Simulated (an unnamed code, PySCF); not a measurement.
Reaction R1 + 3 R2 → P1 + 3 P2, each structure at its B3LYP-D3(BJ)/def2-TZVP stationary point, reached from a drawn start (curvature not checked).
P1, B3H5O4 (SMILES B1OBOBO1.O) (charge 0, multiplicity 1):
```xyz
12

B      1.0294    -0.0717    -0.5625
H      2.2127    -0.1065    -0.4831
O      0.3857     1.1331    -0.7626
B     -0.9801     1.1731    -0.8715
H     -1.5401     2.2128    -0.9963
O     -1.7030     0.0025    -0.8466
B     -1.0602    -1.2079    -0.7220
H     -1.6892    -2.2151    -0.7182
O      0.3056    -1.2461    -0.6132
O      0.7171     0.1006     1.9436
H      1.1849     0.8802     2.2632
H      1.1376    -0.6549     2.3693
```
R1, B3H8N3O (SMILES B1NBNBN1.O) (charge 0, multiplicity 1):
```xyz
15

B      1.20410    -0.10101    -1.08784
H      2.30928    -0.12353    -1.53187
N      0.57138     1.13039    -0.72819
H      1.07106     1.99080    -0.88511
B     -0.76208     1.20253    -0.22021
H     -1.27896     2.24475     0.03165
N     -1.43989    -0.03917    -0.01258
H     -2.38393    -0.01653     0.33822
B     -0.86947    -1.30637    -0.35413
H     -1.47334    -2.32067    -0.19540
N      0.45464    -1.29747    -0.88391
H      0.88245    -2.17781    -1.12057
O      0.67677     0.25671     2.59905
H      1.17463     0.62022     1.85825
H     -0.13713    -0.06284     2.19264
```
R2: H2O (SMILES O), charge 0, multiplicity 1.
P2: NH3 (SMILES N), charge 0, multiplicity 1.

P less R. No zero-point or thermal terms. One arrangement of each flexible species, with no search for the lowest. No counterpoise correction.

Cores are frozen in the correlated methods. CBS(a, b) extrapolates the correlation energy as X⁻³ and adds the Hartree–Fock energy of set b.

The values were computed with the unnamed code with Gaussian orbitals; PySCF for the D3/D4 terms. Each number belongs to the level named beside it.

Q: What is the computed reaction energy (MP2/CBS(aug-cc-pVTZ, aug-cc-pVQZ) + ΔCCSD(T)/aug-cc-pVDZ)?

A: -20.4 kcal/mol

Q: Give the reaction energy at the level HF/aug-cc-pVDZ.

A: -21.8 kcal/mol

Q: Estimate the reaction energy that PBE-D4/def2-TZVPPD returns for this input.

A: -13.4 kcal/mol
